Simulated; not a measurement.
U+, configuration [Rn] 5f3 7s2.

All-electron calculation, non-relativistic Kohn-Sham, PBEsol, spin-polarised, spherical densities, point nucleus; open shells are filled with parallel spins first (spin-orbit coupling, left out, can overturn this in heavy ions); relativity is left out, which matters for an element this heavy. Program: a radial shooting solver on a logarithmic mesh with Libxc functionals.

Energy parts (eV):
total: -698325.50
kinetic: 698172.14
electron-nucleus: -1655973.22
Hartree: 271166.86
exchange-correlation: -11691.28

Orbitals (lengths in bohr, moments of r in powers of bohr; <r^-3> diverges for s and p1/2; r(max) is where P^2 peaks):
1s down: occ. 1; eigenvalue (eV) -100434.0; r(max) 0.01092
1s up: occ. 1; eigenvalue (eV) -100434.0; r(max) 0.01092
2s up: occ. 1; eigenvalue (eV) -17421.40; r(max) 0.05906
2s down: occ. 1; eigenvalue (eV) -17421.37; r(max) 0.05906
2p up: occ. 3; eigenvalue (eV) -16855.95; r(max) 0.04570; <r^-3> 28130
2p down: occ. 3; eigenvalue (eV) -16855.93; r(max) 0.04570; <r^-3> 28130
3s up: occ. 1; eigenvalue (eV) -4393.180; r(max) 0.1597
3s down: occ. 1; eigenvalue (eV) -4392.792; r(max) 0.1597
3p up: occ. 3; eigenvalue (eV) -4116.462; r(max) 0.1496; <r^-3> 6363
3p down: occ. 3; eigenvalue (eV) -4116.105; r(max) 0.1496; <r^-3> 6364
3d up: occ. 5; eigenvalue (eV) -3599.057; r(max) 0.1166; <r^-3> 1158
3d down: occ. 5; eigenvalue (eV) -3598.794; r(max) 0.1166; <r^-3> 1158
4s up: occ. 1; eigenvalue (eV) -1111.478; r(max) 0.3484
4s down: occ. 1; eigenvalue (eV) -1111.309; r(max) 0.3484
4p up: occ. 3; eigenvalue (eV) -983.9146; r(max) 0.3450; <r^-3> 1639
4p down: occ. 3; eigenvalue (eV) -983.7358; r(max) 0.3450; <r^-3> 1639
4d up: occ. 5; eigenvalue (eV) -746.0425; r(max) 0.3325; <r^-3> 273.5
4d down: occ. 5; eigenvalue (eV) -745.8317; r(max) 0.3325; <r^-3> 273.5
4f up: occ. 7; eigenvalue (eV) -416.6737; r(max) 0.2822; <r^-3> 70.11
4f down: occ. 7; eigenvalue (eV) -416.3535; r(max) 0.2823; <r^-3> 70.11
5s up: occ. 1; eigenvalue (eV) -248.7974; r(max) 0.7179
5s down: occ. 1; eigenvalue (eV) -247.3381; r(max) 0.7171
5p up: occ. 3; eigenvalue (eV) -199.6199; r(max) 0.7404; <r^-3> 388.0
5p down: occ. 3; eigenvalue (eV) -198.0621; r(max) 0.7395; <r^-3> 390.2
5d up: occ. 5; eigenvalue (eV) -113.8716; r(max) 0.7976; <r^-3> 53.55
5d down: occ. 5; eigenvalue (eV) -112.1157; r(max) 0.7960; <r^-3> 53.92
6s up: occ. 1; eigenvalue (eV) -44.3904; r(max) 1.535
6s down: occ. 1; eigenvalue (eV) -43.0295; r(max) 1.543
6p up: occ. 3; eigenvalue (eV) -30.4377; r(max) 1.678; <r^-3> 64.94
6p down: occ. 3; eigenvalue (eV) -29.3414; r(max) 1.691; <r^-3> 62.38
5f up: occ. 3; eigenvalue (eV) -18.5271; r(max) 0.9976; <r^-3> 6.824
5f down: occ. 0; eigenvalue (eV) -16.7485; r(max) 0.9957; <r^-3> 6.732
7s up: occ. 1; eigenvalue (eV) -8.9106; r(max) 3.729
7s down: occ. 1; eigenvalue (eV) -8.7634; r(max) 3.780

The highest occupied level is 7s down at -8.763 eV. The configuration is held as typed, so some empty levels lie below it. The density falls to 0.001 e/bohr^3 at r = 5.27 bohr.

The run behind this took 0.35 s of wall time on one thread (processor not recorded).
